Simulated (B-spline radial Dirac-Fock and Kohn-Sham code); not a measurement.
## How the binding energies of Hs⁷⁺ add up

System: hassium as Hs⁷⁺ in the configuration [Rn] 5f14 6d1 (predicted ground configuration); nuclear rms radius 5.9666 fm (A = 269).

The computed values come from an atomic code on a B-spline grid: Dirac-Fock ΔSCF + Breit + QED. The model has no electron correlation. Energies are counted from the vacuum level.

All terms are in eV, carry their sign (relaxation lowers the binding energy) and add up to the binding energy; ⟨r⟩ is the mean radius of the orbital in the initial state.

| subshell | −ε (Koopmans) | relaxation | Breit | QED | binding energy | ⟨r⟩ (bohr) |
| --- | --- | --- | --- | --- | --- | --- |
| 1s | 174571.9 | -122.44 | -857.84 | -460.72 | 173130.9 | 0.011 |
| 2s | 35139.8 | -72.07 | -117.26 | -85.52 | 34865.0 | 0.043 |
| 2p1/2 | 34097.6 | -79.60 | -195.47 | -15.22 | ? | 0.034 |
| 2p3/2 | 25259.2 | -68.91 | -87.88 | -12.63 | 25089.8 | 0.047 |
| 3s | 9481.5 | -41.35 | -25.01 | -19.58 | 9395.6 | 0.114 |
| 3p1/2 | 8993.4 | -43.54 | -41.66 | -4.04 | 8904.1 | 0.106 |
| 3p3/2 | 6858.5 | -37.70 | -17.55 | -3.70 | 6799.5 | 0.128 |
| 3d3/2 | 6111.6 | -42.15 | -17.02 | 1.13 | 6053.5 | 0.110 |
| 3d5/2 | 5732.4 | -40.43 | -11.36 | 0.28 | 5680.9 | 0.116 |
| 4s | 2764.2 | -20.17 | -6.39 | -5.49 | 2732.1 | 0.245 |
| 4p1/2 | 2530.0 | -20.60 | -10.72 | -1.00 | 2497.7 | 0.241 |
| 4p3/2 | 1925.1 | -17.51 | -3.81 | -0.97 | 1902.8 | 0.281 |
| 4d3/2 | 1561.8 | -18.18 | -3.28 | 0.35 | 1540.7 | 0.273 |
| 4d5/2 | 1459.8 | -17.37 | -1.82 | 0.13 | 1440.7 | 0.285 |
| 4f5/2 | 982.8 | -18.90 | -0.56 | 0.39 | 963.7 | 0.265 |
| 4f7/2 | 953.6 | -18.46 | 0.10 | 0.28 | 935.5 | 0.270 |
| 5s | 772.6 | -8.15 | -1.65 | -1.54 | 761.3 | 0.491 |
| 5p1/2 | 669.1 | -7.90 | -2.72 | -0.24 | 658.2 | 0.502 |
| 5p3/2 | 503.2 | -6.10 | -0.78 | -0.23 | 496.1 | 0.583 |
| 5d3/2 | 350.6 | -5.46 | -0.54 | 0.11 | 344.7 | 0.625 |
| 5d5/2 | 326.0 | -5.01 | -0.20 | 0.05 | 320.9 | 0.651 |
| 5f5/2 | 146.4 | -3.63 | 0.10 | 0.09 | 143.0 | 0.779 |
| 5f7/2 | 141.7 | -3.43 | 0.21 | 0.07 | 138.6 | 0.798 |
| 6s | 208.0 | -1.47 | -0.36 | -0.37 | 205.8 | 1.025 |
| 6p1/2 | 169.5 | -1.32 | -0.56 | -0.05 | 167.6 | 1.092 |
| 6p3/2 | 134.0 | -0.76 | -0.13 | -0.04 | 133.0 | 1.292 |
| 6d | 89.42 | -0.32 | -0.03 | 0.02 | 89.09 | 1.632 |

Q: Which binding energy belongs in the row of 2p1/2?

A: 33807.3 eV, the sum of the terms in that row (to rounding).

For the deepest level, K (1s), the Breit terms make up -0.495 % of the binding energy, QED -0.266 % and orbital relaxation -0.071 %.

Going to the tabulated ground configuration of the next ion removes an electron from P4,5 (6d), computed at 89.09 eV. NIST lists 91.7 ± 0.5 eV as the ionisation energy of this species (semi-empirical), +2.61 eV from the computed value. Where a p, d or f shell is open in either ion the computed value averages over both j values and all terms, while the table refers to the lowest levels; that difference holds spin-orbit splitting (largest in heavy or highly charged ions), term energies where several electrons share open shells, and correlation, and it can reach 10 % or more.
